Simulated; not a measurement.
Results of a calculation; reference values are marked as such.
Cl+, configuration [Ne] 3s2 3p4.

Code: a radial shooting solver on a logarithmic mesh with Libxc functionals. Model: scalar-relativistic Kohn-Sham, SCAN, spin-polarised, spherical densities, finite nucleus; open shells are filled with parallel spins first; meta-GGA in the generalised Kohn-Sham scheme; Fermi nuclear charge, rms radius 3.3654 fm.

Energy parts (Ry):
part                       energy
total                  -922.36348
kinetic                 926.62079
electron-nucleus      -2185.42024
Hartree                 392.41542
exchange-correlation    -55.97945

Orbitals (lengths in bohr, moments of r in powers of bohr; <r^-3> diverges for s and p1/2; r(90%) holds 90 % of the orbital's charge):
[
 {"orbital": "1s up", "occ.": "1", "eigenvalue (Ry)": "-204.2585", "<r^-3>": "-", "<1/r>": "16.67", "r(90%)": "0.163"},
 {"orbital": "1s down", "occ.": "1", "eigenvalue (Ry)": "-204.2200", "<r^-3>": "-", "<1/r>": "16.67", "r(90%)": "0.163"},
 {"orbital": "2s up", "occ.": "1", "eigenvalue (Ry)": "-19.91105", "<r^-3>": "-", "<1/r>": "3.326", "r(90%)": "0.691"},
 {"orbital": "2s down", "occ.": "1", "eigenvalue (Ry)": "-19.88991", "<r^-3>": "-", "<1/r>": "3.323", "r(90%)": "0.691"},
 {"orbital": "2p up", "occ.": "3", "eigenvalue (Ry)": "-15.27700", "<r^-3>": "102.9", "<1/r>": "3.212", "r(90%)": "0.673"},
 {"orbital": "2p down", "occ.": "3", "eigenvalue (Ry)": "-15.23467", "<r^-3>": "102.7", "<1/r>": "3.209", "r(90%)": "0.673"},
 {"orbital": "3s up", "occ.": "1", "eigenvalue (Ry)": "-2.52164", "<r^-3>": "-", "<1/r>": "0.9218", "r(90%)": "2.24"},
 {"orbital": "3s down", "occ.": "1", "eigenvalue (Ry)": "-2.30269", "<r^-3>": "-", "<1/r>": "0.9123", "r(90%)": "2.28"},
 {"orbital": "3p up", "occ.": "3", "eigenvalue (Ry)": "-1.53498", "<r^-3>": "8.659", "<1/r>": "0.8004", "r(90%)": "2.60"},
 {"orbital": "3p down", "occ.": "1", "eigenvalue (Ry)": "-1.33071", "<r^-3>": "8.335", "<1/r>": "0.7844", "r(90%)": "2.69"}
]

The highest occupied level is 3p down at -18.105 eV. The density falls to 0.001 e/bohr^3 at r = 3.54 bohr. Spin moment in Bohr magnetons: 2. Summed over all electrons, <r^2> = 20.43 bohr^2, which gives a Langevin (diamagnetic) susceptibility term of -16.2 x 10^-6 cm^3/mol. For comparison, the ionisation energy in NIST's Atomic Spectra Database is 23.814 eV (measured). In exact Kohn-Sham theory the highest level is minus the ionisation energy, but local and semilocal functionals leave it too shallow, through self-interaction and a potential that decays too fast; potentials with the right tail come closer. The electron density at the nucleus is 3601 e/bohr^3 (large components only).

Time and hardware: the calculation behind this took 0.27 s on one thread (processor not recorded).
